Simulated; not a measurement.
Input (CCSD(T,full)/cc-pwCVTZ): A basis named .json is the Basis Set Exchange file of that set.

Input:
```yaml
crystal:
  periodic: [false, false, false]
  atoms:
    - {symbol: C, position_ang: [2.55642617, 0.04130018, -0.64730132]}
    - {symbol: C, position_ang: [1.13546193, 0.45725321, -0.76755704]}
    - {symbol: C, position_ang: [0.05668055, -0.18055245, 0.04378963]}
    - {symbol: C, position_ang: [0.17053696, 0.22017918, 1.52980535]}
    - {symbol: C, position_ang: [-1.33051595, 0.13869590, -0.53193345]}
    - {symbol: C, position_ang: [-2.48436442, -0.60721000, 0.13243711]}
    - {symbol: H, position_ang: [3.04991275, 0.48602525, 0.23097054]}
    - {symbol: H, position_ang: [3.14233795, 0.34297366, -1.51773699]}
    - {symbol: H, position_ang: [2.64716327, -1.04357288, -0.53321122]}
    - {symbol: H, position_ang: [0.90558156, 1.37961327, -1.29036282]}
    - {symbol: H, position_ang: [0.19873043, -1.27042574, -0.00229357]}
    - {symbol: H, position_ang: [1.16658813, 0.00200929, 1.91710144]}
    - {symbol: H, position_ang: [-0.54972898, -0.32020995, 2.14605454]}
    - {symbol: H, position_ang: [-0.01105129, 1.29104900, 1.65046120]}
    - {symbol: H, position_ang: [-1.31837314, -0.09614802, -1.59988878]}
    - {symbol: H, position_ang: [-1.49899303, 1.21880560, -0.45821248]}
    - {symbol: H, position_ang: [-2.32405443, -1.68791178, 0.09745324]}
    - {symbol: H, position_ang: [-2.60589302, -0.32394877, 1.17893700]}
    - {symbol: H, position_ang: [-3.42757156, -0.39625512, -0.37471389]}
basis:
  gaussian:
    orbitals: cc-pwCVTZ.json
magnetization: {spin_polarized: true, initial_magnetization: 1}
correlation: {method: ccsd_t, frozen_orbitals: {C: 0, H: 0}}
```

End of the output:

```
Functional definition: HF
integrals: 13.86 GiB planned
2496 factors; integrals over basis functions are off by at most 1.3e-3 eV
3.53 GiB of device memory are held for the factors and their scratch space
mean field: 3.43 GiB planned
mean field evaluation 1: about -6384.4895 eV, gradient 2.9e1 eV
mean field evaluation 2: about -6384.4905 eV, gradient 2.9e1 eV
mean field evaluation 4: about -6389.6926 eV, gradient 3.6e0 eV
mean field evaluation 8: about -6389.8066 eV, gradient 1.8e-1 eV
mean field evaluation 16: about -6389.7993 eV, gradient 8.6e-1 eV
mean field -6389.80728848 eV, -234.8210866848 hartree, gradient 2.0e-6 eV, S^2 0.764245; 0 other end points of the search recorded, 0 dependent functions left out
reference -6389.80728848 eV, -234.8210866848 hartree; 25, 24 occupied and 415, 416 virtual orbitals, 2496 factors
second order -35.90497943 eV of doubles, -0.00000000 eV of singles
coupled cluster: 67.00 GiB planned
cycle   1  -37.27509845 eV  change    -1.4e0 eV  update   1.0e-1
cycle   2  -38.02776587 eV  change   -7.5e-1 eV  update   2.9e-2
cycle   3  -38.14454702 eV  change   -1.2e-1 eV  update   1.3e-2
cycle   4  -38.13836521 eV  change    6.2e-3 eV  update   3.9e-3
cycle   5  -38.13863276 eV  change   -2.7e-4 eV  update   1.8e-3
cycle   6  -38.13930512 eV  change   -6.7e-4 eV  update   6.5e-4
cycle   7  -38.13916992 eV  change    1.4e-4 eV  update   2.1e-4
cycle   8  -38.13914349 eV  change    2.6e-5 eV  update   8.3e-5
cycle   9  -38.13915059 eV  change   -7.1e-6 eV  update   2.8e-5
perturbative correction -1.26251943 eV, -0.0463967331 hartree
Total energy: -6429.20895850 eV, -236.2690713506 hartree
```
